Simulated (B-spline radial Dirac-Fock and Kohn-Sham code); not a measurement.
How core holes in Am⁺ decay

System: Am⁺, configuration [Rn] 5f7 7s1.

Model: independent-particle radiative and Coulomb Auger rates from relativistic LDA hole-state orbitals, with Dirac-Fock energies. Program: a radial B-spline solver.

Partial widths are in eV. Coster-Kronig decay leaves a hole in the same principal shell; its rates are the weakest part of the model, often 1.5 to 2.5 times too large and more for N holes. Holes without an open Auger channel, or with an unreliable SCF state, are not listed.

```csv
hole,radiative,Auger,Coster-Kronig,total,fluorescence yield,lifetime (fs)
1s,103,2.17,0,105,0.979,0.00624
2s,2.90,2.29,11.5,16.7,0.173,0.0394
2p1/2,4.97,3.13,2.54,10.6,0.467,0.0618
2p3/2,4.16,4.75,0,8.91,0.467,0.0739
3s,0.141,1.72,18.0,19.9,0.00707,0.0331
3p1/2,0.152,1.82,13.3,15.3,0.00991,0.0430
3p3/2,0.170,2.61,8.55,11.3,0.0150,0.0581
3d3/2,0.225,3.58,0.338,4.15,0.0543,0.159
3d5/2,0.207,3.85,0,4.05,0.0512,0.162
4s,0.00861,0.494,14.6,15.1,0.000571,0.0437
4p1/2,0.0106,0.531,12.3,12.8,0.000830,0.0515
4p3/2,0.00740,0.603,9.71,10.3,0.000718,0.0638
4d3/2,0.00505,0.727,5.85,6.58,0.000767,0.100
4d5/2,0.00388,0.831,5.39,6.22,0.000624,0.106
4f5/2,0.000163,0.446,0,0.447,0.000366,1.47
4f7/2,0.000147,0.508,0,0.508,0.000289,1.30
```

Values without a named source are computed, but for edge energies of neutral atoms, which are taken from tables.
